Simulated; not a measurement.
Correlation energies of CH₅FOSi₂, SMILES `O=C[SiH2][SiH2]F` by basis set

```
atom   x (Å)   y (Å)   z (Å)
  O1  -0.538  -1.800   1.174
  C2  -0.617  -1.747  -0.030
 Si3  -0.121  -0.132  -0.961
 Si4   0.526   1.327   0.760
  F5   0.968   2.734   0.121
  H6  -0.979  -2.639  -0.592
  H7  -1.295   0.346  -1.743
  H8   0.973  -0.453  -1.918
  H9   1.688   0.782   1.504
 H10  -0.604   1.584   1.686
```

Charge 0, multiplicity 1. The structure was optimised at the PBE0-D4/def2-TZVP level. It is one conformer, not always the lowest. Frozen core, restricted reference. CBS rows extrapolate triple and quadruple zeta; past MP2 they add the triple-zeta difference.

```json
{"basis": "def2-TZVPP", "HF (Eh)": "-793.09609", "MP2 corr.": "-0.87493", "CCSD corr.": "-0.91751", "(T)": "?", "CCSD(T) total": "?"}
{"basis": "def2-QZVPP", "HF (Eh)": "-793.12426", "MP2 corr.": "?", "CCSD corr.": "–", "(T)": "–", "CCSD(T) total": "–"}
{"basis": "CBS(def2)", "HF (Eh)": "?", "MP2 corr.": "?", "CCSD corr.": "-1.04269", "(T)": "as TZ", "CCSD(T) total": "?"}
```

**Question.** Fill in the withheld values. (Estimate.)

**Answer.** The program gave: def2-TZVPP (T): -0.03416; def2-TZVPP CCSD(T) total: -794.04776; def2-QZVPP MP2 corr.: -0.94684; CBS(def2) HF (Eh): -793.12814; CBS(def2) MP2 corr.: -1.00010; CBS(def2) CCSD(T) total: -794.20499.

Wall times of runs on this molecule (10 atoms): PBE0-D4/def2-TZVPP single point, 2.8 s; MP2/def2-QZVPP single point, 22 s; PBE0-D4/def2-TZVP relaxation, 33 s; CCSD(T)/def2-TZVPP single point, 2.3 min. They ran on 4 threads of Arm Neoverse V1. The hosts were shared with other jobs. The program was a development build.
